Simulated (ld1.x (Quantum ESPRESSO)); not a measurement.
## Building the TM potential for U (Z = 92) (PBE, scalar-relativistic).

```
Element                 : uranium (U)
Generator               : ld1.x (Quantum ESPRESSO) 7.5
Type                    : norm-conserving Troullier–Martins (Kleinman–Bylander form)
Functional              : PBE
Relativity              : scalar-relativistic
Frozen core             : [Rn]
Valence charge          : 6
Reference configuration : 5f3 6d1.5 7s1.5 7p0
Partial waves           : 7s (bound): rc 3.75 bohr; 6d (bound): rc 2.70 bohr; 5f (bound): rc 1.90 bohr; 7p (bound, empty): rc 4.20 bohr
Local potential         : the p channel
Core correction         : Bessel-smoothed model core inside 1.90 bohr
```

All-electron outer shells of the reference configuration (PBE, scalar-relativistic, ld1.x):

```csv
shell,level (eV),outermost node (bohr),outermost maximum (bohr)
6s,-47.41,0.78,1.35
6p,-22.83,0.89,1.61
7s,-4.06,1.75,3.50
5f,-2.92,0.44,1.05
6d,-2.08,1.07,2.44
7p,-1.08,2.23,5.09
```

Task: Estimate the cutoffs (Ry, on a coarse ladder) from which the occupation-weighted sum of valence levels, in a spherical-Bessel basis at the reference potential, stays within 10 and 1 mRy of its value at 400 Ry.

Result: 80 Ry and 90 Ry.

Task: Does the potential have ghost states?

Result: No extra level below or beside the all-electron valence levels (s, d, f, p tested). The logarithmic derivative shows an extra or strongly shifted pseudo pole above the reference energy (s near 1.26 Ry).

Task: Which valence shell sets the plane-wave cutoff?

Result: 5f: its level needs 80 Ry to come within 1 mRy, against 10 Ry for 6d.

Task: Tests: 5f3 6d1 7s2 7p0; 5f3 6d1 7s1 7p0; 5f3 6d1 7s0 7p0; 5f3 6d1 7s1 7p1; 5f3 6d1 7s0 7p2; 5f4 6d0 7s1 7p0; 5f4 6d1 7s0 7p0. Which has the largest error in its energy relative to the reference configuration, and how large is it?

Result: 5f4 6d1 7s0 7p0, with -688 meV (all-electron minus pseudo) on +7.00 eV.

Cost: the calculation behind this took 1.8 s of wall time on one thread (processor not recorded).
